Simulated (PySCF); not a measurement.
Molecule: SMILES C1CN(C)C(=O)C1, C$_{5}$H$_{9}$NO.

Molfile (atoms numbered from 1):
```
C5H9NO
     RDKit          3D

 16 16  0  0  0  0  0  0  0  0999 V2000
    2.1433   -0.0668    0.2900 C   0  0  0  0  0  0  0  0  0  0  0  0
    0.7241   -0.0946    0.1039 N   0  0  0  0  0  0  0  0  0  0  0  0
    0.0220    0.8432   -0.7372 C   0  0  0  0  0  0  0  0  0  0  0  0
   -1.3936    0.2595   -0.8117 C   0  0  0  0  0  0  0  0  0  0  0  0
   -1.5268   -0.5342    0.4833 C   0  0  0  0  0  0  0  0  0  0  0  0
   -0.0965   -0.8950    0.8511 C   0  0  0  0  0  0  0  0  0  0  0  0
    0.2689   -1.7091    1.6697 O   0  0  0  0  0  0  0  0  0  0  0  0
    2.4811    0.9040    0.6941 H   0  0  0  0  0  0  0  0  0  0  0  0
    2.6773   -0.2505   -0.6575 H   0  0  0  0  0  0  0  0  0  0  0  0
    2.3984   -0.8587    1.0076 H   0  0  0  0  0  0  0  0  0  0  0  0
    0.0288    1.8587   -0.2925 H   0  0  0  0  0  0  0  0  0  0  0  0
    0.5003    0.9218   -1.7278 H   0  0  0  0  0  0  0  0  0  0  0  0
   -1.4648   -0.4189   -1.6757 H   0  0  0  0  0  0  0  0  0  0  0  0
   -2.1598    1.0363   -0.9382 H   0  0  0  0  0  0  0  0  0  0  0  0
   -1.9358    0.0722    1.3092 H   0  0  0  0  0  0  0  0  0  0  0  0
   -2.1446   -1.4391    0.4115 H   0  0  0  0  0  0  0  0  0  0  0  0
  1  2  1  0
  2  3  1  0
  3  4  1  0
  4  5  1  0
  5  6  1  0
  6  7  2  0
  6  2  1  0
  1  8  1  0
  1  9  1  0
  1 10  1  0
  3 11  1  0
  3 12  1  0
  4 13  1  0
  4 14  1  0
  5 15  1  0
  5 16  1  0
M  END
```

Geometry PBE0-D3(BJ)/def2-SVP throughout; GIAO in PySCF 2.14.0 with density-fitted response routines, gas phase, one conformer, non-relativistic; equivalent atoms averaged; functional PBE0.

For orientation, pcSseg-0 gives these shifts δ (against TMS, NH3, H2O at the same level): C3 50.8, C1 30.6, C5 33.9, C4 20.7, N2 117.4, O7 430.8, H8/H9/H10 2.85, H11/H12 3.06, H13/H14 1.85 ppm.

A run gave: C3 46.4, C1 32.8, C5 29.9, C4 27.4, N2 53.3, O7 368.9, H8/H9/H10 2.17, H11/H12 2.12, H13/H14 1.46 ppm (shifts δ (against TMS, NH3, H2O at the same level)).

Which basis set was used in that run?
A. def2-TZVP
B. def2-SVP
C. STO-3G
D. 6-311+G(2d,p)
E. 6-31G

Results:

C. N2 tells them apart best: STO-3G gives 53.3, def2-SVP gives 117.2, 6-311+G(2d,p) gives 127.2, 6-31G gives 108.0, def2-TZVP gives 130.0 ppm.

Wall time of the runs with 16 atoms in the input: PBE0/STO-3G NMR shielding, 3.9 s; PBE0/6-31G NMR shielding, 8.7 s; PBE0/pcSseg-0 NMR shielding, 12 s; PBE0/def2-SVP NMR shielding, 25 s; PBE0/6-311+G(2d,p) NMR shielding, 38 s; PBE0/def2-TZVP NMR shielding, 68 s. They ran on one thread (processor not recorded). Each time covers all that its run computed.
